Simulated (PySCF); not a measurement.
# Simulated characterisation data

No relativistic terms, single conformer, in vacuum, rapidly exchanging positions averaged. Geometry: GFN2-xTB; shieldings: GIAO PBE0/pcSseg-1; PySCF 2.14.

Referencing at the same level of theory: 1H, 13C vs TMS. Splittings of carbon signals by F and P are missing where no couplings were computed. Where no couplings were computed, multiplicities follow the n + 1 count of equivalent neighbours, and m marks all less simple cases (inequivalent or close neighbours, rings, F or P nearby). Shifts are as computed. Against solution values, carbons near 30 ppm lie about +3 ppm off and those near 130 ppm about +5 ppm; carbons on Cl a further +6 ppm (rms about the fit 2.1 ppm; single classes can miss by 10 ppm). Of 1328 compounds with measured shifts, 309 miss one by over three times the rms of a fit or turn the order of signals round; such compounds aren't used in these exercises. Signals without a measured value on file couldn't be tested in this way; 1H shifts scatter by 0.2 ppm about their fit, and single ones miss by 0.5 ppm. Carbons bonded to Cl come out too deshielded.

Compound 1 (C$_{8}$H$_{7}$Cl). 1H NMR (500 MHz, computed): δ 6.27 (d, 1H), 6.23 (m, 1H), 6.22 (m, 1H), 6.22 (m, 1H), 6.11 (m, 1H), 6.08 (m, 1H), 6.02 (d, 1H). 13C{1H} NMR (computed): δ 144.7 (C), 142.7 (CH), 142.1 (CH), 141.1 (CH), 140.7 (CH), 140.4 (CH), 139.7 (CH), 138.0 (CH). Structure: SMILES ClC1=C/C=C\C=C/C=C\1.

Compound 2 (C$_{8}$H$_{7}$Cl). 1H NMR (500 MHz, computed): δ 6.52 (t, 1H), 6.48 (s, 1H), 3.16 (m, 2H), 2.24 (s, 3H). 13C{1H} NMR (computed): δ 149.6 (C), 142.6 (CH), 139.7 (CH), 135.1 (C), 98.4 (C), 82.0 (C), 50.3 (CH2), 5.8 (CH3). Structure: SMILES C1(Cl)=CC(C#CC)=CC1.

Compound 3 (C$_{4}$H$_{6}$F$_{2}$O). 1H NMR (500 MHz, computed): δ 7.40 (m, 1H), 6.63 (m, 1H), 4.59 (m, 1H), 3.75 (s, 3H). 13C{1H} NMR (computed): δ 162.6, 119.2, 99.3, 56.3. Structure: `CO/C=C/C(F)F`.

Timing: 3 timed runs behind this (PBE0/pcSseg-1 NMR shielding; inputs of 13 to 16 atoms) took 38 s to 2.5 min of wall time each, on one thread of Intel Xeon Platinum 8488C (where recorded). Some hosts were shared, so the times are rough.
